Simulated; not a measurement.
All-electron atom: U59+ in [Ar] 3d10 4s2 4p3.

All-electron calculation, scalar-relativistic Kohn-Sham, PBE, spin-polarised, spherical densities, finite nucleus; open shells are filled with parallel spins first (spin-orbit coupling, left out, can overturn this in heavy ions); Fermi nuclear charge, rms radius 5.8571 fm. Program: a radial shooting solver on a logarithmic mesh with Libxc functionals.

Energy parts (eV):
part                       energy
total                  -682899.24
kinetic                 814579.18
electron-nucleus      -1602903.12
Hartree                 114496.90
exchange-correlation     -9072.20

Orbitals (lengths in bohr, moments of r in powers of bohr; r(max) is where P^2 peaks; r(90%) holds 90 % of the orbital's charge):
orbital  occ.  eigenvalue (eV)    r(max)  r(90%)
1s up       1        -119421.4  0.008131  0.0253
1s down     1        -119416.9  0.008131  0.0253
2s up       1        -25137.16   0.04828  0.0894
2s down     1        -25134.71   0.04828  0.0894
2p up       3        -21488.69   0.04122  0.0871
2p down     3        -21484.98   0.04123  0.0871
3s up       1        -8771.953    0.1356   0.213
3s down     1        -8768.023    0.1356   0.213
3p up       3        -7747.334    0.1378   0.222
3p down     3        -7742.869    0.1379   0.222
3d up       5        -6892.935    0.1122   0.207
3d down     5        -6888.820    0.1122   0.207
4s up       1        -4274.864    0.2858   0.408
4s down     1        -4254.766    0.2854   0.408
4p up       3        -3890.535    0.2989   0.428
4p down     0        -3870.368    0.2987   0.429

The highest occupied level is 4p up at -3890.5 eV. The spin density at the nucleus is -187.7 e/bohr^3 (1s -158.1, 2s 47.7, 3s 20.9, 4s -98.2). Spin moment in Bohr magnetons: 3. For comparison, the ionisation energy in NIST's Atomic Spectra Database is 3827 eV (theoretical). In exact Kohn-Sham theory the highest level is minus the ionisation energy; the functional's error, spin-orbit coupling or QED terms that a run lacks, the filling of open shells and the uncertainty of a tabulated value can all part the two. The density falls to 0.001 e/bohr^3 at r = 0.77 bohr. The electron density at the nucleus is 6.776e+06 e/bohr^3 (large components only).

The run behind this took 0.18 s of wall time on one thread (processor not recorded).
